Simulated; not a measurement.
`C[CH2][Zn][SH]` + `[OH][Mg][Cl]` → `[SH][Zn][Cl]` + `C[CH2][Mg][OH]`  (redistribution)

Program: an electronic-structure code. Geometries: PBE0-D4/def2-TZVP. ΔE: electronic, gas phase. CBS: MP2 limit from def2 TZ/QZ plus the TZ coupled-cluster correction, frozen cores. Functionals use def2-TZVPP. B3LYP here is the variant with VWN-RPA as its local correlation; programs differ in this. For Mg outer-core shells are correlated without core-valence functions, which leaves a few kJ/mol of doubt a bond. Scalar relativity is left out up to krypton. One conformer a species, not always the lowest.

```tsv
level	ΔE (kJ/mol)
B3LYP-D4	73.0
B2PLYP	73.6
LC-ωPBE	76.5
SCS-MP2/def2-QZVPP	72.4
```

Question: What does CCSD(T)/CBS give? (Estimate.)

Answer: Computed: +66.9 kJ/mol. The listed levels differ from it by 6.1, 6.7, 9.6, 5.5 kJ/mol.

Largest T1 diagnostic among the species: 0.014.

At CCSD(T), def2-SVP lies +20.7 kJ/mol from the extrapolated value and def2-TZVPP +5.8 kJ/mol. In def2-TZVPP, CCSD(T) changes the Hartree–Fock value by +6.6 kJ/mol (the triples alone add +0.7 kJ/mol) and MP2 changes it by +12.8 kJ/mol.

CCSD(T)/CBS has its own doubt, a few kJ/mol and more with outer-core shells, so smaller differences from it don't rank the levels.

Wall-clock times of runs on species here (4 to 10 atoms): LC-wPBE/def2-TZVPP single point (4 runs), 0.75 to 6 s each; PBE0-D4/def2-TZVP vibrational analysis (4 runs), 8.5 s to 7.7 min each. They ran on 2 to 4 threads of Arm Neoverse V1 or Arm Neoverse V2 (where recorded). Some hosts were shared, and the program was a development build.
